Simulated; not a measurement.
Reactions of C3H8Si, SMILES `[SiH3]C1CC1`.

Gas-phase electronic energies from the program, PBE0-D4/def2-TZVP geometries. CCSD(T)/CBS is the MP2 limit (def2-TZVPP, def2-QZVPP) plus CCSD(T) − MP2 in def2-TZVPP, frozen cores. This one scheme is used for every species. DFT in def2-TZVPP. Elements past krypton have def2 core potentials. For Ga, I, In, Mg, Sc outer-core shells are correlated without core-valence functions, which leaves a few kJ/mol of doubt a bond. Scalar relativity is left out up to krypton. One conformer a species, not always the lowest.

```csv
reaction,MP2/CBS(def2) (kJ/mol),r2SCAN-D4 (kJ/mol),CCSD/CBS(def2) (kJ/mol),CCSD(T)/CBS(def2) (kJ/mol)
`[SiH3]C1CC1` + `[NH2][GaH][SiH3]` → `[SiH3][NH][GaH][SiH3]` + `C1CC1`,-53,-51,-54,-52
`[SiH3]C1CC1` + `[OH][Mg][OH]` → `[OH][Mg][O][SiH3]` + `C1CC1`,-120,-121,-125,-122
`[SiH3]C1CC1` + `C[O][Sc]([OH])[Cl]` → `C[O][Sc]([Cl])[O][SiH3]` + `C1CC1`,-109,-108,-113,-110
`[SiH3]C1CC1` + `[OH][In]([F])[SH]` → `[F][In]([SH])[O][SiH3]` + `C1CC1`,-97,-94,-102,-98
`[SiH3]C1CC1` + `CCC(C)N` → `C[SiH2]C1CC1` + `CC(C)N`,-48,-48,-45,-45
`[SiH3]C1CC1` + H₂ → `C1CC1` + SiH₄,-10,-18,-23,-18
`[SiH3]C1CC1` + HI → `[SiH3]I` + `C1CC1`,-89,-83,-85,-83
```

Largest T1 diagnostic: 0.016, for `[OH][In]([F])[SH]`.

Wall times of runs on species here: PBE0-D4/def2-TZVP vibrational analysis (14 runs), 0.15 s to 4.4 min each. They ran on 2 to 4 threads of various AMD EPYC, Arm Neoverse and Intel Xeon processors (where recorded), plus one NVIDIA H100 GPU for one of the runs. Some shared hosts and GPUs; development build.
